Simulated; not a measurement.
Values are calculated unless marked as measured or tabulated.
Species: Po41+. Configuration: [Kr] 4d7. Level of theory: non-relativistic Kohn-Sham, LDA (Slater exchange, Perdew-Wang correlation), spin-unpolarised, spherical densities, point nucleus; relativity is left out, which matters for an element this heavy (a radial shooting solver on a logarithmic mesh with Libxc functionals). Some entries of the table are withheld. Estimate them.

| orbital | occ. | eigenvalue (eV) | r(max) (bohr) | <r> (bohr) |
|---|---|---|---|---|
| 1s | 2 | -84839.00 | 0.01196 | 0.01802 |
| 2s | 2 | -15899.07 | 0.06491 | 0.07570 |
| 2p | 6 | -15395.15 | 0.05028 | 0.06390 |
| 3s | 2 | -5174.636 | 0.1758 | (1) |
| 3p | 6 | -4938.414 | 0.1650 | 0.1786 |
| 3d | 10 | -4499.936 | 0.1291 | 0.1554 |
| 4s | 2 | -2329.116 | 0.3696 | 0.3766 |
| 4p | 6 | -2223.047 | 0.3648 | 0.3729 |
| 4d | 7 | -2032.114 | (2) | 0.3613 |
| 5s | 0 | -1318.134 | (3) | 0.6461 |
| 5p | 0 | (4) | 0.6671 | 0.6497 |

Answer. 
(1) 3s <r> (bohr): 0.1881
(2) 4d r(max) (bohr): 0.3479
(3) 5s r(max) (bohr): 0.6632
(4) 5p eigenvalue (eV): -1267.047

Run time: the run behind this needed 0.07 s on one thread (processor not recorded).
